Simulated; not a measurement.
The gadolinium ion Gd+, 63 electrons, occupied as [Xe] 4f7 5d1 6s1.

Method: Dirac Kohn-Sham, LDA (Slater exchange, Perdew-Wang correlation), spin-unpolarised, spherical densities, finite nucleus; open shells fill j = l - 1/2 first; Fermi nuclear charge, rms radius 5.1569 fm; computed with a radial shooting solver on a logarithmic mesh with Libxc functionals.

Energy parts (eV):
part                      energy
total                 -306713.20
kinetic                334330.18
electron-nucleus      -753230.80
Hartree                118772.88
exchange-correlation    -6585.47

Orbitals (lengths in bohr, moments of r in powers of bohr; <r^-3> diverges for s and p1/2; r(90%) holds 90 % of the orbital's charge):
| orbital | occ. | eigenvalue (eV) | <r^-3> | <r> | r(90%) | <1/r> |
|---|---|---|---|---|---|---|
| 1s1/2 | 2 | -50001.02 | - | 0.02192 | 0.0397 | 71.58 |
| 2s1/2 | 2 | -8258.026 | - | 0.09282 | 0.144 | 17.08 |
| 2p1/2 | 2 | -7845.562 | - | 0.07749 | 0.128 | 17.07 |
| 2p3/2 | 4 | -7150.547 | 9896 | 0.08432 | 0.137 | 15.08 |
| 3s1/2 | 2 | -1834.742 | - | 0.2443 | 0.359 | 6.222 |
| 3p1/2 | 2 | -1655.396 | - | 0.2338 | 0.351 | 6.142 |
| 3p3/2 | 4 | -1512.899 | 2096 | 0.2469 | 0.370 | 5.638 |
| 3d3/2 | 4 | -1201.727 | 352.5 | 0.2188 | 0.342 | 5.519 |
| 3d5/2 | 6 | -1170.649 | 313.3 | 0.2229 | 0.347 | 5.394 |
| 4s1/2 | 2 | -373.8929 | - | 0.5532 | 0.795 | 2.606 |
| 4p1/2 | 2 | -304.0673 | - | 0.5650 | 0.823 | 2.501 |
| 4p3/2 | 4 | -272.1868 | 469.5 | 0.5948 | 0.866 | 2.328 |
| 4d3/2 | 4 | -156.8602 | 67.01 | 0.6305 | 0.948 | 2.111 |
| 4d5/2 | 6 | -151.0981 | 58.72 | 0.6410 | 0.964 | 2.068 |
| 5s1/2 | 2 | -56.0628 | - | 1.333 | 1.92 | 1.003 |
| 5p1/2 | 2 | -36.7602 | - | 1.494 | 2.19 | 0.8852 |
| 5p3/2 | 4 | -32.3513 | 63.90 | 1.591 | 2.34 | 0.8230 |
| 4f5/2 | 6 | -15.4589 | 8.262 | 0.8599 | 1.47 | 1.531 |
| 4f7/2 | 1 | -14.7035 | 7.958 | 0.8727 | 1.50 | 1.512 |
| 6s1/2 | 1 | -9.5098 | - | 3.628 | 5.25 | 0.3479 |
| 5d3/2 | 1 | -8.7722 | 3.754 | 2.526 | 3.99 | 0.5163 |
| 5d5/2 | 0 | -8.4600 | 3.198 | 2.591 | 4.09 | 0.5024 |
| 6p1/2 | 0 | -6.1669 | - | 4.446 | 6.47 | 0.2818 |
| 6p3/2 | 0 | -5.7424 | 6.302 | 4.676 | 6.78 | 0.2674 |
| 7s1/2 | 0 | -2.8376 | - | 8.167 | 11.7 | 0.1581 |

The highest occupied level is 5d3/2 at -8.772 eV. The electron density at the nucleus is 6.259e+05 e/bohr^3. For comparison, the ionisation energy in NIST's Atomic Spectra Database is 12.08 eV (semi-empirical). In exact Kohn-Sham theory the highest level is minus the ionisation energy, but local and semilocal functionals leave it too shallow, through self-interaction and a potential that decays too fast; potentials with the right tail come closer.

Beside tabulated values, note that spin-unpolarised runs miss the spin-polarisation part of the exchange energy of open shells.

The run behind this needed 0.16 s (wall time) on one thread (processor not recorded).
